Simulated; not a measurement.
Values are calculated unless marked as measured or tabulated.
Neutral meitnerium, 109 electrons, occupied as [Rn] 5f14 6d7 7s2 (a chosen configuration; the ground configuration is not known). Code: a radial shooting solver on a logarithmic mesh with Libxc functionals. Model: Dirac Kohn-Sham, PBE, spin-unpolarised, spherical densities, finite nucleus; open shells fill j = l - 1/2 first; Fermi nuclear charge, rms radius 6.02 fm (estimated from 0.836 A^(1/3) + 0.57 fm).

Radial electron density D(r) = 4 pi r^2 rho(r):

r (bohr),D(r) (e/bohr)
0.001888,112.4
0.002216,127.4
0.002579,141.8
0.003027,156.5
0.003524,169.3
0.004135,180.5
0.004814,188.2
0.005649,192.3
0.006577,192.0
0.007718,187.5
0.009057,179.7
0.01054,171.2
0.01237,164.2
0.0144,162.2
0.0169,167.4
0.01968,179.4
0.02309,196.6
0.02688,211.8
0.03155,219.5
0.03702,214.7
0.0431,200.7
0.05058,185.5
0.05888,181.7
0.0691,194.2
0.08044,213.2
0.0944,222.0
0.1099,207.5
0.129,176.0
0.1513,153.4
0.1762,155.7
0.2068,169.9
0.2407,167.5
0.2825,136.3
0.3288,97.35
0.3859,72.28
0.4492,67.98
0.5272,68.83
0.6186,62.23
0.7202,49.78
0.8452,36.60
0.9839,26.98
1.155,19.54
1.344,14.13
1.577,9.824
1.836,6.889
2.155,4.696
2.529,3.087
2.944,1.927
3.455,1.048
4.022,0.5140
4.72,0.2074
5.495,0.07383
6.448,0.02012
7.507,0.004636
8.809,0.0007541

D(r) has 5 maxima, at r = 0.00602, 0.0323, 0.0929, 0.220, 0.507 bohr, and minima at 0.0141, 0.0566, 0.160, 0.439 bohr, inside which lie 2.22, 10.59, 30.27, 63.66 electrons.

Time and hardware: the run behind this needed 0.28 s on one thread (processor not recorded).
